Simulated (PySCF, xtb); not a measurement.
1,3-cyclohexadiene (C₆H₈), SMILES C1=CCCC=C1. One conformer was computed; it need not be the lowest.

Harmonic wavenumbers (cm⁻¹) from GFN2-xTB (xtb) at its own minimum, in rising order: 163, 265, 461, 487, 539, 691, 758, 813, 905, 906, 916, 954, 988, 1011, 1039, 1116, 1153, 1165, 1194, 1228, 1305, 1334, 1350, 1373, 1466, 1474, 1648, 1698, 2899, 2910, 2981, 2986, 3067, 3069, 3080, 3088.

Q: What does ωB97X-D3(BJ)/def2-SVP (PySCF) give at its own minimum? (An estimate is asked for; the answer gives what the named calculation found.)

A: 194, 305, 479, 528, 574, 684, 762, 791, 881, 957, 983, 997, 1014, 1022, 1053, 1087, 1169, 1185, 1197, 1273, 1348, 1388, 1414, 1446, 1452, 1468, 1718, 1763, 3034, 3039, 3125, 3127, 3195, 3200, 3216, 3225. Paired by order, the mean absolute difference is 56 cm⁻¹ and the zero-point energies are 75.0 and 77.6 kcal/mol.
